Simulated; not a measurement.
Values are calculated unless marked as measured or tabulated.
Species: the rhodium ion Rh4+. Configuration: [Kr] 4d5.

Level of theory: scalar-relativistic Kohn-Sham, r2SCAN, spin-polarised, spherical densities, finite nucleus; open shells are filled with parallel spins first (spin-orbit coupling, left out, can overturn this in heavy ions); meta-GGA in the generalised Kohn-Sham scheme; Fermi nuclear charge, rms radius 4.4945 fm (a radial shooting solver on a logarithmic mesh with Libxc functionals).

Energy parts (hartree):
| part | energy |
|---|---|
| total | -4781.05699 |
| kinetic | 4951.88114 |
| electron-nucleus | -11459.66174 |
| Hartree | 1864.28220 |
| exchange-correlation | -137.55859 |

Orbitals (lengths in bohr, moments of r in powers of bohr; r(max) is where P^2 peaks; r(90%) holds 90 % of the orbital's charge):
orbital  occ.  eigenvalue (hartree)      <r^4>     <r^2>  r(90%)   r(max)
1s down     1             -850.3719  5.378e-06  0.001439  0.0585  0.02118
1s up       1             -850.3707  5.378e-06  0.001439  0.0585  0.02118
2s up       1             -125.5122  0.0009696   0.02373   0.219   0.1197
2s down     1             -125.4602  0.0009690   0.02372   0.219   0.1197
2p up       3             -112.5868  0.0006962   0.01870   0.201  0.09579
2p down     3             -112.5488  0.0006956   0.01869   0.201  0.09578
3s up       1             -24.26882    0.04648    0.1737   0.574   0.3508
3s down     1             -24.25496    0.04641    0.1737   0.574   0.3509
3p up       3             -19.98713    0.05046    0.1765   0.587   0.3442
3p down     3             -19.96754    0.05029    0.1765   0.587   0.3444
3d up       5             -13.16718    0.05097    0.1638   0.587   0.2918
3d down     5             -13.12671    0.05062    0.1636   0.587   0.2922
4s up       1              -5.13055      1.681     1.066    1.41   0.8817
4s down     1              -4.92713      1.654     1.055    1.40   0.8752
4p up       3              -3.89933      2.450     1.267    1.55   0.9400
4p down     3              -3.68280      2.418     1.255    1.54   0.9333
4d up       5              -2.09169      6.321     1.947    1.97    1.089
4d down     0              -1.85670      6.639     1.964    1.98    1.081
5s up       0              -1.49063      46.89     5.736    3.23    2.096
5s down     0              -1.31340      60.05     6.434    3.44    2.188
5p up       0              -1.17320      81.50     7.538    3.71    2.395

The highest occupied level is 4d up at -56.918 eV. The electron density at the nucleus is 1.237e+05 e/bohr^3 (large components only). Spin moment in Bohr magnetons: 5. For comparison, the ionisation energy in NIST's Atomic Spectra Database is 63 eV (theoretical). In exact Kohn-Sham theory the highest level is minus the ionisation energy, but local and semilocal functionals leave it too shallow, through self-interaction and a potential that decays too fast; potentials with the right tail come closer. Summed over all electrons, <r^2> = 22.63 bohr^2, which gives a Langevin (diamagnetic) susceptibility term of -17.9 x 10^-6 cm^3/mol. The density falls to 0.001 e/bohr^3 at r = 2.93 bohr.

Time and hardware: the calculation behind this took 0.17 s (wall time) on one thread (processor not recorded).
